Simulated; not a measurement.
Values are calculated unless marked as measured or tabulated.
All-electron atom: Db- in [Rn] 5f14 6d4 7s2. Level of theory: scalar-relativistic Kohn-Sham, r2SCAN, spin-polarised, spherical densities, finite nucleus; open shells are filled with parallel spins first (spin-orbit coupling, left out, can overturn this in heavy ions); meta-GGA in the generalised Kohn-Sham scheme; Fermi nuclear charge, rms radius 5.96 fm (estimated from 0.836 A^(1/3) + 0.57 fm); hard spherical wall at 7 bohr (a radial shooting solver on a logarithmic mesh with Libxc functionals).

Normalised radial functions P(r) = r R(r), r in bohr:

```
   r/bohr * 6d down (the largest magnitude, 0.603, reaches the edge; | marks zero)
 0.000754                             *
 0.001022                             *
 0.001385                             *
 0.001877                             *
 0.002544                             *
 0.003448                             *
 0.004672                             *
 0.006383                             *
 0.008651                             *
  0.01172                             *
  0.01589                             |*
  0.02153                             |*
  0.02919                             | *
  0.03955                             |   *
  0.05361                             |    *
  0.07265                             |     *
  0.09846                             |   *
   0.1334                            *|
   0.1809                       *     |
   0.2451                      *      |
   0.3322                             *
   0.4502                             |         *
   0.6101                             |          *
   0.8335                            *|
     1.13             *               |
    1.531   *                         |
    2.075  *                          |
    2.812     *                       |
    3.811          *                  |
    5.165                 *           |
        7                             *
```

6d down (empty): eigenvalue 6.569 eV, 3 radial nodes at r = 0.129, 0.335, 0.819 bohr, <r> = 2.78 bohr, 90 % of the charge inside 4.54 bohr.

The calculation behind this took 0.53 s of wall time on one thread (processor not recorded).
